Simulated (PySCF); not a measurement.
PySCF input (M06-L/def2-TZVPD):

```python
from pyscf import gto, scf, dft

mol = gto.M(
    atom='''
    B     0.78637393   -0.99326566    0.99886838
    F     2.06679956   -1.12882836    0.85490990
    I    -0.42515218    0.28539214   -0.23940625
    ''',
    basis='def2-tzvpd',
    ecp='def2-tzvp',
    charge=0,
    spin=1,
    verbose=4,
)

mf = dft.UKS(mol, xc='m06l').density_fit(auxbasis='def2-universal-jkfit')
mf.grids.level = 4
mf.conv_tol = 1e-9
mf.max_cycle = 100
mf.max_memory = 1500
mf.kernel()
if not mf.converged:
    mf = mf.newton()
    mf.kernel(mf.make_rdm1())
for _ in range(2):
    mo, _, stable, _ = mf.stability(return_status=True)
    if stable:
        break
    mf.kernel(mf.make_rdm1(mo, mf.mo_occ))
mf.analyze()
```

Output:

```
ECP def2-tzvp not found for  B
ECP def2-tzvp not found for  F
PySCF version 2.14.0

[INPUT] verbose = 4
[INPUT] num. atoms = 3
[INPUT] num. electrons = 39
[INPUT] charge = 0
[INPUT] spin (= nelec alpha-beta = 2S) = 1
[INPUT] symmetry False subgroup None
[INPUT] Mole.unit = angstrom
[INPUT] Symbol           X                Y                Z      unit          X                Y                Z       unit  Magmom
[INPUT]  1 B      0.786373930000  -0.993265660000   0.998868380000 AA    1.486031359198  -1.877000066335   1.887587672688 Bohr   0.0
[INPUT]  2 F      2.066799560000  -1.128828360000   0.854909900000 AA    3.905685122772  -2.133176442042   1.615545572179 Bohr   0.0
[INPUT]  3 I     -0.425152180000   0.285392140000  -0.239406250000 AA   -0.803421181462   0.539312982704  -0.452412245009 Bohr   0.0

nuclear repulsion = 87.9202858661622
number of shells = 46
number of NR pGTOs = 211
number of NR cGTOs = 136
basis = def2-tzvpd
ecp = def2-tzvp

******** <class 'pyscf.df.df_jk.DFUKS'> ********
method = DFUKS
initial guess = minao
damping factor = 0
level_shift factor = 0
DIIS = <class 'pyscf.scf.diis.CDIIS'>
diis_start_cycle = 1
diis_space = 8
diis_damp = 0
SCF conv_tol = 1e-09
SCF conv_tol_grad = None
SCF max_cycles = 100
direct_scf = False
number electrons alpha = 20  beta = 19
XC library pyscf.dft.libxc version 7.1.2
    S. Lehtola, C. Steigemann, M. J. T. Oliveira, and M. A. L. Marques,  SoftwareX 7, 1–5 (2018)
XC functionals = m06l
    Y. Zhao and D. G. Truhlar,  J. Chem. Phys. 125, 194101 (2006)
    Y. Zhao and D. G. Truhlar,  J. Chem. Phys. 125, 194101 (2006)
    Y. Zhao and D. G. Truhlar,  Theor. Chem. Acc. 120, 215 (2008)
radial grids:
    Treutler-Ahlrichs [JCP 102, 346 (1995); DOI:10.1063/1.469408] (M4) radial grids

becke partition: Becke, JCP 88, 2547 (1988); DOI:10.1063/1.454033
pruning grids: <function nwchem_prune>
grids dens level: 4
symmetrized grids: False
atomic radii adjust function: <function treutler_atomic_radii_adjust>
small_rho_cutoff = 0
Set gradient conv threshold to 3.16228e-05
tot grids = 88528
init E= -380.58607215612
  alpha nocc = 20  HOMO = -0.629395856784125  LUMO = -0.496160151465905
  beta  nocc = 19  HOMO = -0.778868715174663  LUMO = -0.629395856784125

WARN: HOMO -0.629395856784125 >= LUMO -0.629395856784125

[...]
  beta  nocc = 19  HOMO = -0.252724661719723  LUMO = -0.103633379400289
  HOMO = -0.195720839043  LUMO = -0.1036333794  gap/eV = 2.50583
Extra cycle  E= -422.608574475006  delta_E= -1.23e-11  |g|= 9.19e-06  |ddm|= 2.06e-05
converged SCF energy = -422.608574475006  <S^2> = 0.75751533  2S+1 = 2.0075013
uhf_internal: lowest eigs of H = [0.18448478 0.26501872 0.28112626]
<class 'pyscf.df.df_jk.DFUKS'> wavefunction is stable in the internal stability analysis
**** SCF Summaries ****
Total Energy =                        -422.608574475006435
Nuclear Repulsion Energy =              87.920285866162203
One-electron Energy =                 -864.893693065892649
Two-electron Energy =                  354.364832724724010
Two-electron Coulomb Energy =          391.279082803382607
DFT Exchange-Correlation Energy =      -36.914250078658583
HOMO-LUMO gap [eV] =                     2.505827411930033
**** MO energy ****
                             alpha | beta                alpha | beta
MO #1   energy= -24.5527459167178  | -24.5509460497444  occ= 1 | 1
MO #2   energy= -6.7690883109834   | -6.76850485142441  occ= 1 | 1
MO #3   energy= -6.76157902629862  | -6.75096366832636  occ= 1 | 1
MO #4   energy= -4.80384008987719  | -4.8028383133125   occ= 1 | 1
MO #5   energy= -4.79677777300756  | -4.79637287834626  occ= 1 | 1
MO #6   energy= -4.7945122019646   | -4.79400678077309  occ= 1 | 1
MO #7   energy= -1.87738996088103  | -1.87568366286239  occ= 1 | 1
MO #8   energy= -1.87597132898961  | -1.87461796673405  occ= 1 | 1
MO #9   energy= -1.87425603545262  | -1.87277655419119  occ= 1 | 1
MO #10  energy= -1.86843487682194  | -1.86800549841702  occ= 1 | 1
MO #11  energy= -1.86829993295567  | -1.8678328750021   occ= 1 | 1
MO #12  energy= -1.24374671441309  | -1.24029952472467  occ= 1 | 1
MO #13  energy= -0.671210126644958 | -0.664322252653943 occ= 1 | 1
MO #14  energy= -0.549911870340647 | -0.543422074869952 occ= 1 | 1
MO #15  energy= -0.458365953879763 | -0.453206137890332 occ= 1 | 1
MO #16  energy= -0.456908117874935 | -0.448578086022437 occ= 1 | 1
MO #17  energy= -0.382390579093236 | -0.360010443466624 occ= 1 | 1
MO #18  energy= -0.264134949805883 | -0.261000136956739 occ= 1 | 1
MO #19  energy= -0.260412178597863 | -0.252724661719723 occ= 1 | 1
MO #20  energy= -0.195720839042671 | -0.103633379400289 occ= 1 | 0
MO #21  energy= -0.085455024332056 | -0.0505028096045095 occ= 0 | 0
MO #22  energy= -0.00906600151955634 | 0.00966182781091338 occ= 0 | 0
MO #23  energy= -0.00193766162401228 | 0.0227074088031241 occ= 0 | 0
MO #24  energy= 0.0197814274890195 | 0.0371240657311019 occ= 0 | 0
MO #25  energy= 0.0199990478407173 | 0.0386207615309098 occ= 0 | 0
MO #26  energy= 0.0218020915530468 | 0.0488517597418818 occ= 0 | 0
MO #27  energy= 0.0573171658521562 | 0.0803852190861285 occ= 0 | 0
MO #28  energy= 0.064624747085364  | 0.0894444766080239 occ= 0 | 0
MO #29  energy= 0.0858059985151342 | 0.0908849903751716 occ= 0 | 0
MO #30  energy= 0.0864263955867093 | 0.107123297772633  occ= 0 | 0
MO #31  energy= 0.101968857141531  | 0.119449849591409  occ= 0 | 0
MO #32  energy= 0.106857655013828  | 0.125542901807094  occ= 0 | 0
MO #33  energy= 0.129035938776818  | 0.146094083134569  occ= 0 | 0
MO #34  energy= 0.139674297680343  | 0.146645010664755  occ= 0 | 0
MO #35  energy= 0.154488730808163  | 0.166845541743064  occ= 0 | 0
MO #36  energy= 0.158536003237454  | 0.181729368793315  occ= 0 | 0
MO #37  energy= 0.17306454967186   | 0.182579569211932  occ= 0 | 0
MO #38  energy= 0.178849945049199  | 0.196293548928823  occ= 0 | 0
MO #39  energy= 0.194960345520791  | 0.213868776383568  occ= 0 | 0
MO #40  energy= 0.210390763683618  | 0.218246894311358  occ= 0 | 0
MO #41  energy= 0.222822411720089  | 0.246050744348625  occ= 0 | 0
MO #42  energy= 0.236485355263222  | 0.251093200181256  occ= 0 | 0
MO #43  energy= 0.248381944297454  | 0.255484026734194  occ= 0 | 0
MO #44  energy= 0.258167445598959  | 0.278592782984925  occ= 0 | 0
MO #45  energy= 0.285439747998542  | 0.302919316963578  occ= 0 | 0
MO #46  energy= 0.323947036804297  | 0.333063134582101  occ= 0 | 0
MO #47  energy= 0.338957178712188  | 0.34500775235809   occ= 0 | 0
MO #48  energy= 0.340668168521873  | 0.345611836903503  occ= 0 | 0
MO #49  energy= 0.350198392923107  | 0.362465312259457  occ= 0 | 0
MO #50  energy= 0.355681587786416  | 0.365196472255445  occ= 0 | 0
MO #51  energy= 0.37575100962554   | 0.39087533130994   occ= 0 | 0
MO #52  energy= 0.379149818669884  | 0.40352712314343   occ= 0 | 0
MO #53  energy= 0.407881342350464  | 0.426423931485832  occ= 0 | 0
MO #54  energy= 0.442577219644836  | 0.461261633130334  occ= 0 | 0
MO #55  energy= 0.478508242136577  | 0.500189190921937  occ= 0 | 0
MO #56  energy= 0.517483200047934  | 0.533340581782667  occ= 0 | 0
MO #57  energy= 0.576481274269332  | 0.583065212633612  occ= 0 | 0
MO #58  energy= 0.587076738561225  | 0.606337940360498  occ= 0 | 0
MO #59  energy= 0.605922900265009  | 0.620121838247061  occ= 0 | 0
MO #60  energy= 0.624864069573162  | 0.629243093503996  occ= 0 | 0
MO #61  energy= 0.629406744148239  | 0.634904545292262  occ= 0 | 0
MO #62  energy= 0.63940817589822   | 0.64606189642142   occ= 0 | 0
MO #63  energy= 0.702443943747333  | 0.710065001159272  occ= 0 | 0
MO #64  energy= 0.712488583003097  | 0.723119931985379  occ= 0 | 0
MO #65  energy= 0.81227713217728   | 0.8174212325562    occ= 0 | 0
MO #66  energy= 0.824100064070259  | 0.828023903826047  occ= 0 | 0
MO #67  energy= 0.844036676836809  | 0.846593018041504  occ= 0 | 0
MO #68  energy= 0.853222810653448  | 0.853996647365227  occ= 0 | 0
MO #69  energy= 0.874318559741776  | 0.887194650902647  occ= 0 | 0
MO #70  energy= 0.888095791084001  | 0.905804166110007  occ= 0 | 0
MO #71  energy= 0.901876728423962  | 0.935919626712742  occ= 0 | 0
MO #72  energy= 0.935624658888763  | 0.937517294928527  occ= 0 | 0
MO #73  energy= 0.974184689776944  | 1.00098537084723   occ= 0 | 0
MO #74  energy= 1.00934564110513   | 1.01648347523924   occ= 0 | 0
MO #75  energy= 1.03993713810787   | 1.05643949849128   occ= 0 | 0
MO #76  energy= 1.05320316548767   | 1.06773075614468   occ= 0 | 0
MO #77  energy= 1.10248484400063   | 1.10134001506826   occ= 0 | 0
MO #78  energy= 1.17604739851306   | 1.18977065359871   occ= 0 | 0
MO #79  energy= 1.23020131050006   | 1.23616700396386   occ= 0 | 0
MO #80  energy= 1.29491104093347   | 1.30007234987726   occ= 0 | 0
MO #81  energy= 1.36721738011582   | 1.38125266160388   occ= 0 | 0
MO #82  energy= 1.44054540838438   | 1.45209470739627   occ= 0 | 0
MO #83  energy= 1.47759161613001   | 1.48064444931611   occ= 0 | 0
MO #84  energy= 1.48085073581113   | 1.48573819882844   occ= 0 | 0
MO #85  energy= 1.48571301140709   | 1.49186477143335   occ= 0 | 0
MO #86  energy= 1.50380517869827   | 1.51020240204949   occ= 0 | 0
MO #87  energy= 1.51653301825632   | 1.52041996400259   occ= 0 | 0
MO #88  energy= 1.60753723210242   | 1.61326651440814   occ= 0 | 0
MO #89  energy= 1.72894792759338   | 1.75901901561099   occ= 0 | 0
MO #90  energy= 1.73395995192238   | 1.76648808028461   occ= 0 | 0
MO #91  energy= 1.75264715155633   | 1.77298798215838   occ= 0 | 0
MO #92  energy= 1.89230690990144   | 1.91451230091673   occ= 0 | 0
MO #93  energy= 1.89353380483061   | 1.96335077706473   occ= 0 | 0
MO #94  energy= 1.93649706708016   | 2.00203329489569   occ= 0 | 0
MO #95  energy= 1.97901091257668   | 2.00705341088292   occ= 0 | 0
MO #96  energy= 1.99284337540502   | 2.0508382996224    occ= 0 | 0
MO #97  energy= 2.09832394022771   | 2.15123287902055   occ= 0 | 0
MO #98  energy= 2.15688305042388   | 2.18540078250498   occ= 0 | 0
MO #99  energy= 2.26303451868942   | 2.28297493301916   occ= 0 | 0
MO #100 energy= 2.39679776294784   | 2.41151986653333   occ= 0 | 0
MO #101 energy= 2.49630206304483   | 2.52433557736544   occ= 0 | 0
MO #102 energy= 2.67936542743619   | 2.69062317353005   occ= 0 | 0
MO #103 energy= 2.89143565648603   | 2.90366307717043   occ= 0 | 0
MO #104 energy= 2.9129896907539    | 2.93525044087235   occ= 0 | 0
[...]
```

It need not be the lowest isomer of its formula.
